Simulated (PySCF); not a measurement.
Calculation: PBE0-D4/def2-TZVP run with PySCF 2.14.0. Isolated molecules, 0 K electronic values unless said otherwise. One relaxed conformer stands for a flexible species; it need not be the lowest. Excitations are Tamm–Dancoff values on a coarser integration grid. The basis has no diffuse functions, so Rydberg states are missing or too high.

Reference species (SMILES): `CBOC` (C–B–O–C torsion 180°) (neutral, multiplicity 1).

| Property | Value |
|---|---|
| T1 excitation (TDA) | 6.16 eV |
| HOMO | -8.37 eV |
| S1–T1 gap (TDA) | 0.59 eV |
| HOMO–LUMO gap | 8.62 eV |

Changed species: `CB(C)O` (C–B–O–H torsion 2°).

**Question.** Predict the effect on the T1 excitation (TDA), HOMO, S1–T1 gap (TDA) and HOMO–LUMO gap.

**Answer.** the T1 excitation (TDA) goes up by 0.50 eV, to 6.66 eV; the HOMO decreases by 0.04 eV, to -8.41 eV; the S1–T1 gap (TDA) is nearly the same; the HOMO–LUMO gap goes up by 0.48 eV, to 9.10 eV.
